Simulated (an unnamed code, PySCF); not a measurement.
Energy difference 6 R1 + R2 → 3 P1 + 4 P2, each structure at its B3LYP-D3(BJ)/def2-SVP stationary point, reached from a drawn start (curvature not checked).
R1, H2 (SMILES [H][H]) (charge 0, multiplicity 1):
```json
[
 {"atom": "H", "x (Å)": "0.0000", "y (Å)": "0.0000", "z (Å)": "0.3804"},
 {"atom": "H", "x (Å)": "0.0000", "y (Å)": "0.0000", "z (Å)": "-0.3804"}
]
```
P1, H2O (SMILES O) (charge 0, multiplicity 1):
```xyz
3

O      0.0000     0.0000     0.4007
H      0.0000     0.7570    -0.2004
H      0.0000    -0.7570    -0.2004
```
P2, SiH4 (SMILES [SiH4]) (charge 0, multiplicity 1):
| atom | x (Å) | y (Å) | z (Å) |
|---|---|---|---|
| Si | 0.0000 | 0.0000 | 0.0000 |
| H | 0.8605 | 0.8605 | 0.8605 |
| H | -0.8605 | -0.8605 | 0.8605 |
| H | -0.8605 | 0.8605 | -0.8605 |
| H | 0.8605 | -0.8605 | -0.8605 |
R2: H10O3Si4 (SMILES [SiH3]O[SiH](O[SiH3])O[SiH3]), charge 0, multiplicity 1.

P less R. No zero-point or thermal terms. One arrangement of each flexible species, with no search for the lowest.

Cores are frozen in the correlated methods. CBS: X⁻³ extrapolation of the correlation energy, Hartree–Fock from the larger set.

Programs: unnamed code (Gaussian basis) for Hartree–Fock, density functionals and correlated methods; PySCF for the D3/D4 terms. All values are computed, each at the level named.

Estimate the reaction energy that MP2/CBS(cc-pV(T+d)Z, cc-pV(Q+d)Z) + ΔCCSD(T)/cc-pV(D+d)Z returns for this input.

497 kJ/mol

Estimate the reaction energy that BLYP-D4/def2-TZVPP returns for this input.

512 kJ/mol

Give the reaction energy at the level wB97X-V/def2-TZVPP.

487 kJ/mol

The unnamed code is a quantum-chemistry and plane-wave program.
